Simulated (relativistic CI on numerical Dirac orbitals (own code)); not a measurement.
## Hyperfine structure of Th41+, mass number 229

Method of calculation: Dirac-Coulomb-Breit CI, KLI orbitals optimised for each configuration, model QED (radiative potential, 1s self-energy scaled to tabulated hydrogen-like ionisation energies), unscaled Slater integrals (own radial code, finite nucleus).

CI space (outside the closed core [Ar] 3d10): 4s2 4p6 4d10 4f3, 4s2 4p6 4d9 4f4, 4s2 4p6 4d10 4f2 5s, 4s2 4p5 4d10 4f4, 4s2 4p6 4d10 4f2 5p, 4s2 4p6 4d10 4f 5s2, 4s 4p6 4d10 4f4, 4s2 4p6 4d10 4f 5s 5p, 4s2 4p6 4d10 4f2 5d, 4s2 4p6 4d9 4f3 5s, 4s2 4p6 4d9 4f2 5s2, 4s2 4p6 4d10 4f2 6s, 4s 4p6 4d10 4f2 5s2. Levels of other configurations are missing.

Nuclear spin I = 5/2, μ = 0.46 μN, Q = 3.11 b (tables of Stone and Pyykkö). The electronic factors are computed for point nuclear moments, without core polarisation or the Bohr-Weisskopf and QED corrections.

```
                    Level  E (cm⁻¹)  A (MHz)  B (MHz)
 4s2 4p6 4d10 4f3 4I°_9/2       0.0     2062     5780
4s2 4p6 4d10 4f3 4I°_11/2   87439.5     1590    11400
4s2 4p6 4d10 4f3 4I°_13/2  133153.9     1521    29400
 4s2 4p6 4d10 4f3 4F°_5/2  140358.9     1537   -23100
 4s2 4p6 4d10 4f3 2G°_7/2  143092.4     1571   -25100
 4s2 4p6 4d10 4f3 4G°_7/2  167037.1     1315    12800
 4s2 4p6 4d10 4f3 4D°_1/2  187970.5     4167
```

Levels with J = 0, under 50 % of one LS term, or S terms without an open s electron are left out. Small factors come from cancelling terms and can be off by tens of per cent or more.

At this charge energies of transitions that change n are usually good to better than 1 %, and those within a shell (Δn = 0) to a few per cent.

**Question.** Give the hyperfine levels of 4s2 4p6 4d10 4f3 4I°_9/2 relative to its centre of gravity.

**Answer.** With K = F(F + 1) − I(I + 1) − J(J + 1), E = AK/2 + B[¾K(K + 1) − I(I + 1)J(J + 1)]/[2I(2I − 1)J(2J − 1)]: F = 2: -25710, F = 3: -21250, F = 4: -14640, F = 5: -5296, F = 6: 7512, F = 7: 24650 MHz.

LS names give the leading component of a level, which can be under half, so a name can repeat, a term be missing and a line seem to break the LS rules.

The calculation behind this needed 2.8 s (wall time) on one thread (processor not recorded).
